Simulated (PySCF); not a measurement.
**Structure elucidation problem**

The spectra below were simulated for a compound C₈H₁₁FSi.

$^{1}$H NMR (300 MHz, computed): δ 7.22 (m, 1H), 6.90 (d, 1H), 6.20 (m, 1H), 5.16 (m, 1H), 4.79 (m, 1H), 4.75 (m, 1H), 3.50 (m, 1H), 2.58 (m, 1H), 2.42 (m, 1H), 1.96 (m, 1H), 1.58 (m, 1H).

$^{13}$C{$^{1}$H} NMR (computed): δ 156.2, 154.2, 150.1, 133.8, 89.9, 50.2, 30.7, 22.4.

[PySCF: geometry: GFN2-xTB; shielding tensors at PBE0/pcSseg-1 (GIAO); gas phase; one computed conformer; relativity neglected]

Chemical shifts δ = σref − σ; TMS for $^{1}$H (σ = 31.72 ppm) and $^{13}$C (σ = 186.93 ppm), all at this level.

Which candidate is it?
A. C#C[Si@@H]1C[C@@H](C2CC2)[C@H]1F
B. F[C@@H]1CC[C@@H]1C1=CC=C[SiH2]1
C. CC#C[C@@H](C)[Si@H](F)C#CC
D. C=C[C@@H]1C=C([SiH2]F)C=CC1
E. C#C[Si@](F)(C#CC)C(C)C

Answers

B. 

The formula gives 4 degrees of unsaturation (2 rings in the answer). 8 carbon signals for 8 carbons: no two carbons are equivalent. Carbon types of the structure: 1 × C, 5 × CH, 2 × CH2, leaving 2 H on heteroatoms. δC 156.2, 150.1, 133.8: alkene CH; as expected for a trigonal carbon in a double bond. δC 154.2: fully substituted alkene carbon; the olefinic region. δC 89.9: sp3 CH bonded to F; pulled downfield by the heteroatom. δC 30.7, 22.4: sp3 CH2 in a ring; aliphatic region, no heteroatom directly attached. δH 5.16: hydrogen on an sp3 CH bonded to F; its carbon carries F, which withdraws density.

The others: C=C[C@@H]1C=C([SiH2]F)C=CC1 has carbons computed at 151.5, 151.3, 135.5, 134.1, 128.8, 122.6, 45.9, 32.5; CC#C[C@@H](C)[Si@H](F)C#CC would give 5 signals for carbon-bound and other non-exchanging H, not 11; C#C[Si@](F)(C#CC)C(C)C would give 5 signals for carbon-bound and other non-exchanging H, not 11; C#C[Si@@H]1C[C@@H](C2CC2)[C@H]1F has carbons computed at 107.6, 95.9, 87.4, 50.2, 18.2, 16.0, 8.9, 4.1, with a different DEPT pattern.

Splittings by $^{19}$F in the carbon and heteronuclear signals aren't shown, as no couplings were computed. Shifts are as computed. Against solution values, carbons near 30 ppm lie about +3 ppm off and those near 130 ppm about +5 ppm. Of 1309 compounds with measured shifts, 239 miss one by over three times the rms of a fit or turn the order of signals round; such compounds aren't used in these exercises. No couplings were computed; multiplicities are counted from neighbouring protons, with m where these are inequivalent, close in shift, in a saturated or five-membered ring or joined by F or P, and br s for small geminal =CH2 splittings.

Cost: 5 timed runs behind this (PBE0/pcSseg-1 NMR shielding; inputs of 21 atoms) took 40 s to 1.7 min of wall time each (median 97 s), on one thread of Arm Neoverse N1 or Arm Neoverse V2. The hosts were shared with other jobs, which can slow a run.
